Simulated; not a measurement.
Results of a calculation; reference values are marked as such.
Q: Valence configurations of the uranium ion U2+ (all share [Rn]). Level of theory: scalar-relativistic Kohn-Sham, r2SCAN, spin-polarised, spherical densities, finite nucleus; open shells are filled with parallel spins first (spin-orbit coupling, left out, can overturn this in heavy ions); meta-GGA in the generalised Kohn-Sham scheme; Fermi nuclear charge, rms radius 5.8571 fm (a radial shooting solver on a logarithmic mesh with Libxc functionals). Order these by energy: 5f2 6d2; 5f3 7s1; 5f4; 5f3.5 7p0.5; 5f2 6d1.5 7p0.5; 5f1 7s1 7p2; 5f2.5 7p1.5; 5f2 7p2; 5f3 7s0.5 7p0.5; 5f3 6d1.

A: From the lowest, in eV above it: 5f4 0.000; 5f3 7s1 1.233; 5f3 6d1 1.675; 5f3.5 7p0.5 2.711; 5f3 7s0.5 7p0.5 3.817; 5f2 6d2 4.940; 5f2 6d1.5 7p0.5 7.750; 5f2.5 7p1.5 10.766; 5f2 7p2 16.356; 5f1 7s1 7p2 24.881. NIST lists [Rn] 5f4 as the ground configuration; this level of theory agrees among the configurations tried. The energies are those of spherical high-spin densities, not of single terms.

Run times: 10 timed runs behind this needed 0.26 to 0.29 s of wall time each (median 0.27 s), on one thread (processor not recorded).
